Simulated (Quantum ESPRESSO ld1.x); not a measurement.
Numerical settings for the americium ion Am+, [Rn] 5f7 7s1. Method: non-relativistic Kohn-Sham, LDA (Slater exchange, Perdew-Zunger correlation), spin-polarised, spherical densities, point nucleus; open shells are filled with parallel spins first; relativity is left out, which matters for an element this heavy; computed with ld1.x of Quantum ESPRESSO 7.5. With the defaults (dx = 0.008, xmin = -7.0, rmax = 100, beta = 0.2, tr2 = 1e-14) the mesh has 2021 points, the cycle takes 30 iterations, E = -27689.698290 hartree and the 7s up eigenvalue is -0.29947 hartree. The mesh is r = exp(xmin + i dx)/Z up to rmax; beta is the mixing and tr2 the threshold. One setting is changed at a time.

| change | mesh points | iterations | change of E (mhartree) | change of e(7s) (mhartree) |
|---|---|---|---|---|
| dx = 0.08 | 203 | 30 | -42.782 | -0.017 |
| dx = 0.0125 | 1293 | 30 | -0.023 | 0.000 |
| xmin = -5 | 1771 | 29 | +0.001 | 0.000 |
| xmin = -6 | 1895 | 25 | +0.004 | 0.000 |
| rmax = 8 | 1705 | 33 | -4.330 | -0.796 |
| rmax = 15 | 1783 | 30 | -0.001 | 0.000 |
| beta = 0.5 | 2021 | 21 | -0.003 | 0.000 |
| beta = 0.8 | 2021 | 14 | -0.003 | 0.000 |
| tr2 = 0.0001 | 2021 | 9 | -149.672 | -0.112 |
| tr2 = 1e-10 | 2021 | 24 | -0.302 | 0.000 |

Timing: 11 timed runs behind this took 0.64 to 1.6 s of wall time each (median 1 s), on one thread (processor not recorded).
